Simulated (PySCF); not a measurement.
Two species compared at the same levels of theory.

First species: delta-valerolactam, C₅H₉NO.
SMILES: `O=C1CCCCN1`

Second species: C5H6F3P.
Geometry (GFN2-xTB, Å), atoms numbered from 1 in this order:
```xyz
15
C5H6F3P angstrom
C     -1.1420    1.6574    0.0902
C     -0.8409    0.1898    0.1719
C     -1.8063   -0.7270   -0.5199
C      0.2198   -0.2604    0.7790
P      1.4743   -0.8305    1.6607
C      2.7328   -0.8135    0.2085
F      2.8871    0.4107   -0.3217
F      3.9471   -1.2187    0.6063
F      2.3631   -1.6243   -0.7965
H     -2.1092    1.8584    0.5491
H     -1.1919    1.9645   -0.9535
H     -0.3791    2.2428    0.5959
H     -2.8074   -0.5754   -0.1185
H     -1.8293   -0.4983   -1.5846
H     -1.5225   -1.7675   -0.3888
```

Levels: CAM-B3LYP/def2-SVPD for HOMO energy, LUMO energy, HOMO–LUMO gap and static isotropic polarisability; TDDFT CAM-B3LYP/def2-SVPD for lowest singlet excitation; TDA CAM-B3LYP/def2-SVPD for lowest triplet excitation (Tamm–Dancoff). Geometries: GFN2-xTB. Each structure is a single optimised conformer of the isolated species, non-relativistic unless stated. Electronic properties by PySCF.

Dipoles, sizes and rotational constants follow the conformer. The torsions of the flexible species, by atom-mapped SMILES:
- `[CH3:1][C:2]([CH3:3])=[C:4]=[P:5][C:6]([F:7])([F:8])[F:9]`: C4–P5–C6–F7 59°

The conformers of `O=C1CCCCN1` aren't listed.

```
                                property  column X  column Y
                             HOMO energy  -8.57 eV  -8.82 eV
                             LUMO energy   1.04 eV  -0.68 eV
                           HOMO–LUMO gap   9.61 eV   8.14 eV
               lowest singlet excitation   5.62 eV   4.22 eV
lowest triplet excitation (Tamm–Dancoff)   5.18 eV   3.03 eV
         static isotropic polarisability   67.5 au   94.3 au
```

**Question.** Which column belongs to which species?

**Answer.** Column X is the first species and column Y the second. The first has 16 atoms and 54 electrons, the second 15 and 78.

**Question.** How does each property change from the first species to the second?

**Answer.** HOMO energy -0.25 eV; LUMO energy -1.72 eV; HOMO–LUMO gap -1.47 eV; lowest singlet excitation -1.40 eV; lowest triplet excitation (Tamm–Dancoff) -2.15 eV; static isotropic polarisability +26.8 au.

On the first: The polarisability is 10.00 Å³ as a volume (1 au = 0.148185 Å³), or 1.25 au for each of the 54 electrons. The vertical singlet–triplet gap S1 − T1 is 0.44 eV (TDDFT singlet less Tamm–Dancoff triplet; S1: HOMO→LUMO+1, weight 0.28, beside HOMO→LUMO, weight 0.16; T1: HOMO→LUMO+1, weight 0.30, beside HOMO→LUMO+3, weight 0.17).

On the second: The polarisability is 13.97 Å³ as a volume (1 au = 0.148185 Å³), or 1.21 au for each of the 78 electrons. The vertical singlet–triplet gap S1 − T1 is 1.19 eV (TDDFT singlet less Tamm–Dancoff triplet; S1: HOMO→LUMO, weight 0.97; T1: HOMO−1→LUMO, weight 0.96).

Run times: of two timed runs behind this (TDDFT CAM-B3LYP/def2-SVPD; inputs of 15 to 16 atoms), the shorter took 54 s of wall time and the longer 64 s, on one thread of Arm Neoverse V2 (where recorded). Some hosts were shared with other jobs.
